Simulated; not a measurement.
Gas-phase electronic energies from the program, PBE0-D4/def2-TZVP geometries. CBS: MP2 limit from def2 TZ/QZ plus the TZ coupled-cluster correction, frozen cores. One conformer a species, not always the lowest.

Reaction (formal exchange of groups at the Si–Cl bond): `CC[Si]Cl` + `C=CCC` → `CC[SiH]` + `C=CC(C)Cl`

```tsv
species	CCSD/CBS(def2) energy (Eh)
`CC[Si]Cl`	-827.94786
`C=CCC`	-156.97692
`CC[SiH]`	-368.70413
`C=CC(C)Cl`	-616.14644
```

Task: Work out ΔE.

Result: ΔE = (-368.70413) + (-616.14644) − (-827.94786) − (-156.97692) = 0.07421 Eh = +194.8 kJ/mol. CCSD(T)/CBS gives +194.3 kJ/mol.

Largest T1 diagnostic among the species: 0.012.

Leaving LDA and LC-ωPBE aside and taking each functional with its dispersion term where it has one, the values, not all of them listed here, spread over 9.2 kJ/mol, from revPBE-D4 to r2SCAN0-D4. At CCSD(T), def2-SVP lies −7.9 kJ/mol from the extrapolated value and def2-TZVPP −3.7 kJ/mol.

Wall times of runs on species here (9 to 12 atoms): revPBE-D4/def2-TZVPP single point (4 runs), 1.1 to 2.8 s each; PBE0-D4/def2-TZVP vibrational analysis (4 runs), 47 s to 2.8 min each. They ran on 2 to 4 threads of Arm Neoverse V1 (where recorded). Some hosts were shared, and the program was a development build.
